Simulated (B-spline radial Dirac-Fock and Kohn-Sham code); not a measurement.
## Db⁷⁺: non-radiative channels of the M3 vacancy

System: Db⁷⁺, [Rn] 5f12 (tabulated as the ground configuration, which this calculation does not bear out).

Input file task.json (cfg lists n, l and occupation; rrms is the nuclear radius in fm):

```json
{"items": [{
  "Z": 105,
  "q": 7,
  "cfg": [[1, 0, 2], [2, 0, 2], [2, 1, 6], [3, 0, 2], [3, 1, 6], [3, 2, 10], [4, 0, 2], [4, 1, 6], [4, 2, 10], [4, 3, 14], [5, 0, 2], [5, 1, 6], [5, 2, 10], [5, 3, 12], [6, 0, 2], [6, 1, 6]],
  "A": 268,
  "rrms": 5.9599,
  "do": ["binding", "quiet", "decay"],
  "holes": ["K", "L1", "L2", "L3", "M1", "M2", "M3", "M4", "M5", "N1", "N2", "N3", "N4", "N5", "N6", "N7"]
}]}
```

Command: `python xray_run.py task.json out`

These are calculated numbers from an atomic code on a B-spline grid; the model is independent-particle radiative and Coulomb Auger rates from relativistic LDA hole-state orbitals, with Dirac-Fock energies. Kinetic energies are configuration averages from the vacuum level; the two-hole energies are estimated from single-hole states.

```
transition  kinetic energy (eV)  width (meV)  share (%)
   M3-M5N6                    –         3240       24.8
   M3-M5N7                    –         3890       29.8
   M3-M5O1                320.4          381        2.9
   M3-M5O2                416.6          433        3.3
   M3-M5O3                554.3          358        2.7
   M3-M5O6                884.5          238        1.8
   M3-M5O7                888.5          270        2.1
   M3-N3N5               3202.4          295        2.3
   M3-N3N7                    –          266        2.0
   M3-N6N7                    –          288        2.2
```

A dash stands for an energy that rests on an unreliable hole state.

Coster-Kronig rates are the weakest part of this model and often come out 1.5 to 2.5 times too large. The listed channels hold 74 % of the non-radiative rate. Summed by principal shells, of 13.0 eV in all: MMN 54.6 %, MNN 18.3 %, MMO 18.0 %, MNO 5.7 %, MMP 2.2 %, MNP 0.5 %.
